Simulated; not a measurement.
Results of a calculation; reference values are marked as such.
Q: Species: Sg8+. Configuration: [Rn] 5f12. Level of theory: scalar-relativistic Kohn-Sham, r2SCAN, spin-polarised, spherical densities, finite nucleus; open shells are filled with parallel spins first (spin-orbit coupling, left out, can overturn this in heavy ions); meta-GGA in the generalised Kohn-Sham scheme; Fermi nuclear charge, rms radius 5.97 fm (estimated from 0.836 A^(1/3) + 0.57 fm) (a radial shooting solver on a logarithmic mesh with Libxc functionals). Some entries of the table are withheld. Estimate them.

orbital,occ.,eigenvalue (hartree),<1/r> (bohr^-1),<r> (bohr)
1s down,1,-6100.021,163.2,0.01087
1s up,1,-6100.021,163.2,0.01087
2s up,1,-1214.237,38.58,0.04557
2s down,1,-1214.237,38.58,0.04557
2p up,3,-947.2705,29.10,0.04465
2p down,3,-947.2700,29.10,0.04465
3s up,1,-324.0573,13.95,0.1183
3s down,1,-324.0342,13.95,0.1183
3p up,3,-251.9991,11.36,0.1262
3p down,3,-251.9735,11.36,0.1262
3d up,5,-202.8297,10.31,0.1160
3d down,5,-202.8098,10.31,0.1160
4s up,1,-92.94334,6.108,0.2529
4s down,1,-92.93294,6.107,0.2529
4p up,3,-69.50596,5.125,0.2792
4p down,3,-69.50045,5.124,0.2792
4d up,5,-50.67974,4.602,0.2884
4d down,5,-50.67189,4.601,0.2884
4f up,7,-32.43915,4.251,0.2761
4f down,7,-32.42033,4.250,0.2761
5s up,1,-25.89871,2.849,0.5071
5s down,1,-25.84205,2.854,0.5066
5p up,3,-18.27900,2.387,0.5787
5p down,3,-18.20371,2.391,0.5782
5d up,5,(1),2.035,0.6568
5d down,5,(2),2.036,0.6567
6s up,1,-7.45566,1.294,(3)
6s down,1,-7.40376,1.288,(4)
6p up,3,-5.36678,1.044,1.252
5f up,7,-5.34234,1.592,0.8135
6p down,3,-5.33536,1.039,1.257
5f down,5,-5.26466,1.588,0.8165

A: 
(1) 5d up eigenvalue (hartree): -11.58042
(2) 5d down eigenvalue (hartree): -11.49738
(3) 6s up <r> (bohr): 1.045
(4) 6s down <r> (bohr): 1.049

Run time: the run behind this needed 0.29 s of wall time on one thread (processor not recorded).
